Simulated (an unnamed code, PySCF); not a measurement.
Gas-phase reaction 2 R1 → P1, each structure at its B3LYP-D3(BJ)/def2-TZVP stationary point, reached from a drawn start (curvature not checked).
R1, N2 (SMILES N#N) (charge 0, multiplicity 1):
```xyz
2

N      0.00000     0.00000     0.54545
N      0.00000     0.00000    -0.54545
```
P1, N4 (SMILES N#N.N#N) (charge 0, multiplicity 1):
```xyz
4

N      0.00000     0.54539    -2.05578
N      0.00000    -0.54539    -2.05578
N      0.00000     0.00000     1.51036
N      0.00000     0.00000     2.60121
```

P less R. No zero-point or thermal terms. One arrangement of each flexible species, with no search for the lowest. No counterpoise correction.

Cores are frozen in the correlated methods. CBS(a, b) extrapolates the correlation energy as X⁻³ and adds the Hartree–Fock energy of set b.

Programs: the unnamed code with Gaussian orbitals; PySCF for the D3/D4 terms. No computed number here is a measurement.

PBE/def2-TZVPPD gives -0.17 kcal/mol for the reaction energy.

Q: Where do these levels fall relative to PBE: PBE-D3(BJ)/def2-TZVPPD, r2SCAN/def2-TZVPPD, B3LYP/def2-TZVPPD, wB97M-V/def2-TZVPPD, B2PLYP/def2-TZVPPD, MP2/CBS(aug-cc-pVTZ, aug-cc-pVQZ), CCSD(T)/CBS(aug-cc-pVTZ, aug-cc-pVQZ).

A: PBE-D3(BJ)/def2-TZVPPD -0.29; r2SCAN/def2-TZVPPD 0.09; B3LYP/def2-TZVPPD 0.30; wB97M-V/def2-TZVPPD -0.11; B2PLYP/def2-TZVPPD 0.07; MP2/CBS(aug-cc-pVTZ, aug-cc-pVQZ) -0.22; CCSD(T)/CBS(aug-cc-pVTZ, aug-cc-pVQZ) -0.13 kcal/mol. 3 of 7 lie above PBE; the widest gap is to B3LYP/def2-TZVPPD.
